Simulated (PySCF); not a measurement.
A series of derivatives of C=CO[SiH3]

Parent skeleton `[CH2:1]=[CH:2][O:3][SiH3:4]`; one hydrogen on atom 1 is replaced by X. Hydrogens on one atom are averaged.

- NMR shieldings at PBE0/pcSseg-1/GIAO
- PBE0-D3(BJ)/def2-SVP structure
- program: PySCF
- non-relativistic Hamiltonian, one conformer, rapidly exchanging positions averaged, no solvent

δ = σ(ref) − σ, references computed at the same level: ¹³C (σ = 184.41 ppm), ²⁹Si (σ = 351.99 ppm), ¹H (σ = 31.27 ppm) vs TMS; ¹⁷O (σ = 334.56 ppm) vs H2O.

Parent (X = H): C1 94.3, C2 158.7, O3 105.5, Si4 -36.8, H(C1) 4.31, H(C2) 6.60, H(Si4) 4.86 ppm. Effects are Δδ = δ(X) − δ(H), positive for deshielding.

Four derivatives gave (Δδ, ppm):
```
compound     C1     C2     O3    Si4  H(C1)  H(C2)  H(Si4)
       1   +5.2   -6.2   -8.5   +6.4  +0.66  -0.01   +0.47
       2  +31.8  +24.5  +46.2  +12.4  +2.23  +0.55   +0.12
       3  +18.2  -15.1   -2.8   +7.7  +1.65  -0.27   +0.20
       4  +23.1   -7.0  -17.8  +10.6  +1.53  -0.03   +0.03
```

Their substituents are 2-thienyl, BH2, Br, Cl. Which is which?

Answers

1: X = Br ([SiH3]O/C=C\Br); 2: X = BH2 (B/C=C/O[SiH3]); 3: X = 2-thienyl ([SiH3]O/C=C\c1cccs1); 4: X = Cl ([SiH3]O/C=C/Cl).

Experimental scales use liquid or dissolved standards, which lie at an offset from isolated H2O (liquid H2O: subtract about 36 ppm).

Spin–orbit coupling is absent, so the carbon bonded to Br is computed too deshielded.

Cost: 5 timed runs behind this (PBE0/pcSseg-1 NMR shielding; inputs of 10 to 17 atoms) took 6.1 to 62 s of wall time each (median 17 s), on one thread of Arm Neoverse N1 or Arm Neoverse V1. The hosts were shared, so the times are rough.
